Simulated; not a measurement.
Reactions of C$_{2}$H$_{3}$ClSn (`C#[C][SnH2][Cl]`).

Isolated molecules relaxed with PBE0-D4/def2-TZVP; ΔE leaves out vibrations. CCSD(T)/CBS adds triple-zeta CCSD(T) − MP2 to the extrapolated MP2 energy (def2 sets, frozen cores). This one scheme is used for every species. DFT in def2-TZVPP. def2 core potentials past Kr. For Br, Ge, Sn outer-core shells are correlated without core-valence functions, which leaves a few kJ/mol of doubt a bond. Scalar relativity is left out up to krypton. Each species was taken in one conformer, which may not be the lowest.

| reaction | B2PLYP (eV) | CCSD(T)/CBS(def2) (eV) |
| --- | --- | --- |
| `C#[C][SnH2][Cl]` + `[OH][GeH2][SiH3]` → `C#C[O][GeH2][SiH3]` + `[Cl][SnH3]` | 0.88 | 1.01 |
| `C#[C][SnH2][Cl]` + `FCS` → `FC[S][SnH2][Cl]` + `C#C` | -0.45 | -0.50 |
| `C#[C][SnH2][Cl]` + `CF` → `F[CH2][SnH2][Cl]` + `C#C` | 0.55 | 0.54 |
| `C#[C][SnH2][Cl]` + NH₃ → `[NH2][SnH2][Cl]` + `C#C` | 0.11 | 0.13 |
| `C#[C][SnH2][Cl]` + `C=C` → `C=[CH][SnH2][Cl]` + `C#C` | 0.32 | 0.28 |
| `C#[C][SnH2][Cl]` + `O[SiH3]` → `[SiH3][O][SnH2][Cl]` + `C#C` | -0.26 | -0.29 |
| `C#[C][SnH2][Cl]` + `CC(F)Cl` → `C#CC(C)(F)Cl` + `[Cl][SnH3]` | 0.55 | 0.59 |
| `C#[C][SnH2][Cl]` + HBr → `[Cl][SnH2][Br]` + `C#C` | -0.91 | -0.92 |

Largest T1 diagnostic: 0.013, for `C#C[O][GeH2][SiH3]`.

Wall-clock times of runs on species here (2 to 11 atoms): PBE0-D4/def2-TZVPP single point (19 runs), 0.4 to 8.5 s each; PBE0-D4/def2-TZVP vibrational analysis (14 runs), 3.5 s to 4 min each. They ran on 2 to 4 threads of various AMD EPYC, Arm Neoverse and Intel Xeon processors (where recorded). Some hosts were shared, so the times are rough. The program was a development build.
